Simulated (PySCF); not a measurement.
PySCF was given this input:
```python
from pyscf import gto, scf, dft, solvent

mol = gto.Mole()
mol.atom = '''
    Si    0.004010    0.406522    0.356339
    F    -0.113682    1.653314   -0.650913
    Cl   -1.624267   -0.708086    0.078774
    Cl    1.677728   -0.561506   -0.125606
    H     0.058174    1.011940    1.665624
'''
mol.basis = 'cc-pvdz'
mol.charge = 0
mol.spin = 0
mol.verbose = 4
mol.build()

mf = dft.RKS(mol)
mf.xc = 'pbe'
mf.kernel()
```

Q: What does this run give for the HOMO-LUMO gap, total energy, Mulliken (on the basis functions themselves) charges in atom order, HOMO energy, nuclear repulsion energy?

A: 
- HOMO-LUMO gap: 7.55 eV
- total energy: -1309.8671 Eh
- Mulliken (on the basis functions themselves) charges in atom order: Si1 0.52, F2 -0.24, Cl3 -0.12, Cl4 -0.12, H5 -0.04
- HOMO energy: -8.19 eV
- nuclear repulsion energy: 283.3304 Eh
